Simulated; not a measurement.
BeMe(CF3) (C2H3BeF3), relaxed as a singlet with RKS PBE0-D4/def2-SVP, starting from the GFN2-xTB geometry. Force threshold 0.02 eV/Å.

Start:

```xyz
9

Be   -0.053    0.047    0.041
C    -1.339    0.615    1.007
H    -1.820    1.517    0.626
H    -1.064    0.871    2.031
H    -2.159   -0.096    1.122
C     1.293   -0.582   -0.975
F     0.925   -0.974   -2.229
F     1.893   -1.687   -0.441
F     2.323    0.289   -1.184
```

| step | energy (eV) | largest force component (eV/Å) | SCF passes |
| --- | --- | --- | --- |
| 1 | -10655.5919 | 1.130 | 25 |
| 2 | -10655.6989 | 0.288 | 28 |
| 3 | -10655.7056 | 0.064 | 29 |
| 4 | -10655.7058 | 0.012 | 22 |

Force components are those of the run's own axes.

End:

```xyz
9

Be   -0.050    0.035    0.035
C    -1.301    0.598    0.975
H    -1.757    1.513    0.556
H    -0.972    0.846    2.000
H    -2.111   -0.147    1.071
C     1.256   -0.572   -0.942
F     0.853   -0.940   -2.178
F     1.839   -1.662   -0.396
F     2.243    0.331   -1.122
```

By distances, no bond broke or formed. The bond that changes most is Be1–C6, from 1.80 to 1.74 Å (atoms count from 1).

No frequencies were taken in this run, so the end may be a saddle point.

Hardware: 4 threads of Arm Neoverse V2 on a shared host. Wall time 4.2 s.
